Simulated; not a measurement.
Reactions of F₂H₄Si₂ (`F[SiH2][SiH2]F`).

Gas-phase electronic energies from the program, PBE0-D4/def2-TZVP geometries. CCSD(T)/CBS is the MP2 limit (def2-TZVPP, def2-QZVPP) plus CCSD(T) − MP2 in def2-TZVPP, frozen cores. Small cases extrapolate CCSD(T) itself. Elements past krypton have def2 core potentials. For Sn outer-core shells are correlated without core-valence functions, which leaves a few kJ/mol of doubt a bond. Each species was taken in one conformer, which may not be the lowest.

| reaction | MP2/CBS(def2) (kJ/mol) | CCSD(T)/CBS(def2) (kJ/mol) |
| --- | --- | --- |
| `F[SiH2][SiH2]F` + H₂O → `O[SiH2][SiH2]F` + H–F | 38 | 40 |
| `F[SiH2][SiH2]F` + `CC(=O)O` → `CC(=O)O[SiH2]F` + `F[SiH3]` | -127 | -119 |
| `F[SiH2][SiH2]F` + `N[SiH3]` → `F[SiH2]N[SiH3]` + `F[SiH3]` | -112 | -104 |
| `F[SiH2][SiH2]F` + `O[SiH](F)F` → `F[SiH2]O[SiH](F)F` + `F[SiH3]` | -156 | -148 |
| `F[SiH2][SiH2]F` + H₂ → `F[SiH2][SiH3]` + H–F | 99 | 94 |
| `F[SiH2][SiH2]F` + `O[SiH3]` → `F[SiH2]O[SiH3]` + `F[SiH3]` | -160 | -152 |
| `F[SiH2][SiH2]F` + `C=C(S)S` → `C=C(S)S[SiH2]F` + `F[SiH3]` | -97 | -86 |
| `F[SiH2][SiH2]F` + `BO` → `OB[SiH2][SiH2]F` + H–F | 131 | 125 |
| `F[SiH2][SiH2]F` + `C#[C][SnH2][Cl]` → `F[SiH2][SiH2]Cl` + `C#[C][SnH2][F]` | 64 | 63 |
| `F[SiH2][SiH2]F` + HCl → `F[SiH2][SiH2]Cl` + H–F | 19 | 24 |

Largest T1 diagnostic: 0.015, for `CC(=O)O`.

Extrapolated directly: `F[SiH2][SiH2]F` + H₂O → `O[SiH2][SiH2]F` + H–F; `F[SiH2][SiH2]F` + `N[SiH3]` → `F[SiH2]N[SiH3]` + `F[SiH3]`; `F[SiH2][SiH2]F` + HCl → `F[SiH2][SiH2]Cl` + H–F.

Wall-clock times of runs on species here (2 to 11 atoms): PBE0-D4/def2-TZVPP single point (23 runs), 0.05 to 8.5 s each on 2 to 4 threads; PBE0-D4/def2-TZVP vibrational analysis (17 runs), 0.15 s to 4.9 min each on 2 to 4 threads, plus one NVIDIA H100 GPU for one of the runs. They ran on various AMD EPYC and Arm Neoverse processors (where recorded). Some hosts and some GPUs were shared, and the program was a development build.
